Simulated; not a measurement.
Calculated with an electronic-structure code (gas phase, PBE0-D4/def2-TZVP geometries, no zero-point term in ΔE). CCSD(T)/CBS adds triple-zeta CCSD(T) − MP2 to the extrapolated MP2 energy (def2 sets, frozen cores). This one scheme is used for every species. Functionals use def2-TZVPP. B3LYP here is the variant with VWN-RPA as its local correlation; programs differ in this. Each species was taken in one conformer, which may not be the lowest.

`CB(Cl)OC(C)=O` + HCl → `CB(Cl)Cl` + `CC(=O)O`  (ligand exchange at a B–O bond)

Task: Is it downhill or uphill in electronic energy at CCSD(T)/CBS, and by how much? (Best estimate.)

Result: The calculation gave: Uphill: ΔE = +13.8 kJ/mol.

Task: What do these levels give: r2SCAN-D4, PBE0-D4, B3LYP-D4, B2PLYP, PBE, r2SCAN, MP2/def2-TZVPP, SCS-MP2/def2-TZVPP, MP2/def2-QZVPP, SCS-MP2/def2-QZVPP, HF/CBS(def2), CCSD/CBS(def2)? (Estimate.)

Result: The calculation gave: r2SCAN-D4 8.3, PBE0-D4 6.2, B3LYP-D4 14.3, B2PLYP 10.6, PBE -0.5, r2SCAN 6.7, MP2/def2-TZVPP 9.9, SCS-MP2/def2-TZVPP 12.5, MP2/def2-QZVPP 9.2, SCS-MP2/def2-QZVPP 11.9, HF/CBS(def2) 19.1, CCSD/CBS(def2) 14.8 kJ/mol.

Largest T1 diagnostic among the species: 0.015.

The D4 term adds +4.8 kJ/mol with B3LYP and +3.3 kJ/mol with PBE0; it sums over pairs of atoms, weighted by their polarisabilities, and B3LYP, whose exchange is more repulsive, gets the larger term. From PBE to PBE0 (25 % exact exchange), in def2-TZVPP and without D4, ΔE moves by +3.4 kJ/mol.

Wall times of runs on species here (2 to 8 atoms): CCSD(T)/def2-QZVPP single point, 0.95 s on 2 threads; PBE0-D4/def2-TZVP vibrational analysis (3 runs), 1.5 to 52 s each on 2 to 4 threads. The processor was Arm Neoverse V1 (where recorded). Some hosts were shared with other jobs. The program was a development build.
